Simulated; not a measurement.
Question: Coherent X-ray form factor from a spherical all-electron density. All-electron calculation, Dirac Kohn-Sham, BLYP, spin-unpolarised, spherical densities, finite nucleus; Fermi nuclear charge, rms radius of each element as measured or else 0.836 A^(1/3) + 0.57 fm. Program: a radial shooting solver on a logarithmic mesh with Libxc functionals.

sin(theta)/lambda (1/angstrom)  f0 (electrons)
0.05                                    86.577
0.1                                     85.336
0.15                                    83.362
0.2                                     80.781
0.25                                    77.748
0.3                                     74.420
0.4                                     67.471
0.5                                     60.848
0.6                                     55.013
0.8                                     45.890
1                                       39.265
1.25                                    32.965
1.5                                     27.918
2                                       20.388

The species is in the configuration that NIST lists as its ground one. Which atom or ion scatters so?

Answer: The fermium ion Fm13+, [Hg] 5f5 6p2. Extrapolating in s^2 from the first two rows gives f0(0) = 87.0, near the electron count 87; among species with that count, the fall with angle is slower the higher Z, and the table is that of Z = 100; from so few rows the species is fixed only to a neighbour or two.

The run behind this took 0.18 s of wall time on one thread (processor not recorded).
